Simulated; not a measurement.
Frontier orbitals of C$_{2}$H$_{7}$FSi, SMILES `C[SiH2]CF`.

```tsv
atom	x (Å)	y (Å)	z (Å)
C1	-1.0884	-1.0786	0.3926
Si2	-0.2799	0.2229	-0.6724
C3	1.2619	0.9190	0.1833
F4	2.1534	-0.1120	0.4788
H5	-1.9511	-1.5187	-0.1124
H6	-1.4290	-0.6536	1.3397
H7	-0.3780	-1.8784	0.6139
H8	0.1182	-0.3447	-1.9888
H9	-1.1938	1.3768	-0.9099
H10	1.0044	1.4203	1.1232
H11	1.7823	1.6471	-0.4480
```

Charge 0, multiplicity 1. All single points use the PBE0-D4/def2-TZVP geometry. It is one conformer, not always the lowest. Basis def2-TZVPP, the Gaussian-basis code of the program.

```tsv
functional	HOMO (eV)	LUMO (eV)
BHLYP	-9.88	1.44
```

Task: Give HOMO and LUMO (eV) with LDA (SPW92), PBE, revPBE, BLYP, r2SCAN, B97M-V, PBE0, B3LYP, r2SCANh, r2SCAN0, HSE06 (plane-wave form), CAM-B3LYP, LC-ωPBE, ωB97X-V, ωB97M-V, HF. (Estimate.)

Result: The calculation gave: 
```csv
functional,HOMO,LUMO
LDA (SPW92),-7.07,-0.32
PBE,-6.94,-0.11
revPBE,-6.89,-0.01
BLYP,-6.87,-0.03
r2SCAN,-7.27,0.39
B97M-V,-7.41,0.07
PBE0,-8.45,0.74
B3LYP,-8.24,0.47
r2SCANh,-7.83,0.69
r2SCAN0,-8.66,1.09
HSE06 (plane-wave form),-8.04,0.37
CAM-B3LYP,-9.90,1.60
LC-ωPBE,-11.21,2.82
ωB97X-V,-10.88,2.64
ωB97M-V,-10.76,2.24
HF,-12.04,3.35
```

B3LYP here is the variant with VWN-RPA as its local correlation; programs differ in this. LC-ωPBE has ω = 0.4 bohr⁻¹. Positive LUMOs are unbound and depend on the basis.

Wall times of runs on this molecule (11 atoms): LC-wPBE/def2-TZVPP single point, 3.6 s; PBE0-D4/def2-TZVPP single point, 3.8 s; wB97X-V/def2-TZVPP single point, 12 s; wB97M-V/def2-TZVPP single point, 18 s; PBE0-D4/def2-TZVP relaxation, 26 s; PBE0-D4/def2-TZVP vibrational analysis, 3.1 min. They ran on 2 threads of Arm Neoverse V1. The hosts were shared with other jobs. The program was a development build.
